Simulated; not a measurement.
The rutherfordium ion Rf9+, configuration [Xe] 4f14 5d10 5f9 6s1.75 6p6 6d0.25 (fractional occupations, a model configuration).

Calculated with a radial shooting solver on a logarithmic mesh with Libxc functionals: scalar-relativistic Kohn-Sham, PBEsol, spin-polarised, spherical densities, point nucleus; open shells are filled with parallel spins first (spin-orbit coupling, left out, can overturn this in heavy ions).

Energy parts (Ry):
total: -76985.4975
kinetic: 97142.7111
electron-nucleus: -199919.7733
Hartree: 26948.4910
exchange-correlation: -1156.9262

Orbitals (lengths in bohr, moments of r in powers of bohr):
\begin{tabular}{lrrrr}
orbital & occ. & eigenvalue (Ry) & <r> & <r^2> \\ \hline
1s up & 1 & -11643.97 & 0.01119 & 0.0001798 \\
1s down & 1 & -11643.97 & 0.01119 & 0.0001798 \\
2s up & 1 & -2297.537 & 0.04697 & 0.002644 \\
2s down & 1 & -2297.531 & 0.04697 & 0.002644 \\
2p up & 3 & -1805.431 & 0.04577 & 0.002578 \\
2p down & 3 & -1805.425 & 0.04577 & 0.002578 \\
3s up & 1 & -610.6697 & 0.1219 & 0.01706 \\
3s down & 1 & -610.5889 & 0.1219 & 0.01705 \\
3p up & 3 & -477.9380 & 0.1295 & 0.01950 \\
3p down & 3 & -477.8506 & 0.1295 & 0.01950 \\
3d up & 5 & -385.8262 & 0.1187 & 0.01646 \\
3d down & 5 & -385.7547 & 0.1187 & 0.01646 \\
4s up & 1 & -174.9221 & 0.2609 & 0.07683 \\
4s down & 1 & -174.8662 & 0.2609 & 0.07684 \\
4p up & 3 & -131.8762 & 0.2876 & 0.09387 \\
4p down & 3 & -131.8274 & 0.2876 & 0.09384 \\
4d up & 5 & -96.77731 & 0.2969 & 0.1012 \\
4d down & 5 & -96.72221 & 0.2968 & 0.1012 \\
4f up & 7 & -62.24435 & 0.2848 & 0.09389 \\
4f down & 7 & -62.16299 & 0.2847 & 0.09381 \\
5s up & 1 & -50.30217 & 0.5226 & 0.3052 \\
5s down & 1 & -50.07107 & 0.5218 & 0.3043 \\
5p up & 3 & -36.24597 & 0.5956 & 0.3977 \\
5p down & 3 & -35.96386 & 0.5947 & 0.3966 \\
5d up & 5 & -23.81269 & 0.6753 & 0.5158 \\
5d down & 5 & -23.50433 & 0.6747 & 0.5152 \\
6s up & 1 & -15.92183 & 1.059 & 1.245 \\
6s down & 0.75 & -15.67536 & 1.065 & 1.258 \\
5f up & 7 & -12.14896 & 0.8281 & 0.7928 \\
6p up & 3 & -11.90488 & 1.255 & 1.748 \\
5f down & 2 & -11.84500 & 0.8318 & 0.8015 \\
6p down & 3 & -11.72244 & 1.264 & 1.773 \\
6d up & 0.25 & -8.26631 & 1.540 & 2.642 \\
6d down & 0 & -8.14792 & 1.555 & 2.690 \\
\end{tabular}

The highest occupied level is 6d up at -112.47 eV. Summed over all electrons, <r^2> = 32.09 bohr^2, which gives a Langevin (diamagnetic) susceptibility term of -25.4 x 10^-6 cm^3/mol.

The run behind this took 0.38 s (wall time) on one thread (processor not recorded).
